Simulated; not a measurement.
Results of a calculation; reference values are marked as such.
B+, 4 electrons, occupied as 1s1.5 2s2 3s0.5 (fractional occupations, a model configuration).

Level of theory: Dirac Kohn-Sham, B86b exchange with PBE correlation, spin-unpolarised, spherical densities, finite nucleus; Fermi nuclear charge, rms radius 2.406 fm (a radial shooting solver on a logarithmic mesh with Libxc functionals).

Energy parts (hartree):
total: -20.62582
kinetic: 20.57001
electron-nucleus: -45.62992
Hartree: 7.30504
exchange-correlation: -2.87096

Orbitals (lengths in bohr, moments of r in powers of bohr; r(max) is where P^2 peaks):
orbital,occ.,eigenvalue (hartree),<r^2>,r(max),small-component weight
1s1/2,1.5,-8.09730,0.1367,0.2059,3.05e-04
2s1/2,2,-0.92117,3.037,1.318,4.26e-05
3s1/2,0.5,-0.22752,26.50,4.405,8.97e-06

The highest occupied level is 3s1/2 at -6.191 eV. The electron density at the nucleus is 60.94 e/bohr^3.

Timing: the calculation behind this took 0.05 s (wall time) on one thread (processor not recorded).
